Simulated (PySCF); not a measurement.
`B[Si@@H]1C[C@@H]1CF`, C₃H₈BFSi

Geometry (Å), atoms numbered from 1 in this order:
```xyz
14

B     2.0189    0.9435   -0.6907
Si    1.2046   -0.5631    0.1385
C    -0.4059   -1.2961   -0.6130
C    -0.6687   -0.4857    0.6183
C    -1.4194    0.8001    0.4652
F    -1.0205    1.7250    1.4139
H     1.4090    1.6827   -1.3639
H     3.1619    1.1597   -0.5578
H     1.7838   -1.6166    0.9813
H    -0.7763   -0.8826   -1.5400
H    -0.5896   -2.3570   -0.5376
H    -0.9647   -1.0433    1.4980
H    -2.5003    0.6707    0.6097
H    -1.2333    1.2623   -0.5090
```

Computed with TDDFT B3LYP/def2-SVPD circular dichroism and optical rotation, one conformer, gas phase (PySCF 2.14.0). Geometry: GFN2-xTB.

The molecule is flexible and this is one conformer; a measurement averages over conformers.

Stereocentres: Si2 R, C4 S.

Problem. What is the specific rotation at 633, 589.3, 546, 436, 405, 365, 355 nm?

Solution. [α] in deg dm⁻¹ (g/mL)⁻¹:
```tsv
λ (nm)	origin-invariant length gauge	modified velocity gauge	length gauge (centre of mass)	isotropic polarisability (au)
633	+247.7	+272.6	+242.1	91.1
589.3	+314.6	+344.4	+307.4	92.2
546	+414.1	+450.8	+404.6	93.7
436	+1122.4	+1197.2	+1095.9	102.0
405	+1730.4	+1831.8	+1688.7	107.7
365	+3909.9	+4090.7	+3809.4	125.1
355	+5260.4	+5484.9	+5121.1	135.0
```

The shortest wavelength is close to the first absorption, where this undamped response comes out too large.

Problem. And for the mirror image at 589.3 nm?

Solution. -314.6 deg dm⁻¹ (g/mL)⁻¹ (origin-invariant length gauge): the same size and the opposite sign.

Problem. What is the molar rotation [Φ] = [α]·M/100 of the geometry above at 589.3 nm?

Solution. With M = 101.99 g/mol, +320.9 deg cm² dmol⁻¹ (origin-invariant length gauge).

The first excitation lies at 3.90 eV (318 nm) with R = +18.0 × 10⁻⁴⁰ esu² cm² (velocity form).

The PySCF run behind this (14 atoms in its input) took 40 s of wall time on one thread of Arm Neoverse V1, with a peak memory of 0.85 GiB. The host was shared with other jobs, which can slow a run.
